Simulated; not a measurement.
The program was given this input:
Input:
```yaml
crystal:
  periodic: [false, false, false]
  atoms:
    - {symbol: N, position_ang: [1.06081552, -0.44674877, -0.27886805]}
    - {symbol: Si, position_ang: [-0.43284525, 0.14606496, 0.08459518]}
    - {symbol: H, position_ang: [1.84419818, 0.03117596, 0.16623169]}
    - {symbol: H, position_ang: [-0.94982978, 0.13633056, 1.52622372]}
    - {symbol: H, position_ang: [-1.44806805, -0.67137940, -0.65186278]}
    - {symbol: H, position_ang: [-0.81217557, 1.58620486, -0.27284878]}
basis:
  gaussian:
    orbitals: aug-cc-pVDZ
total_charge: -1
magnetization: {spin_polarized: false}
correlation: {method: ccsd}
```

Give the coupled-cluster correlation energy (without the perturbative part) at the level CCSD/aug-cc-pVDZ run with an electronic-structure code.

-0.3452 Eh

Give the total energy at the level CCSD/aug-cc-pVDZ.

-346.0316 Eh

Estimate the T1 diagnostic that CCSD/aug-cc-pVDZ returns for this input.

0.016

Predict the MP2 correlation energy from CCSD/aug-cc-pVDZ.

-0.3177 Eh

Estimate the number of basis functions that CCSD/aug-cc-pVDZ returns for this input.

86

A gas-phase anion may not be bound at this level; its values then depend on the basis.
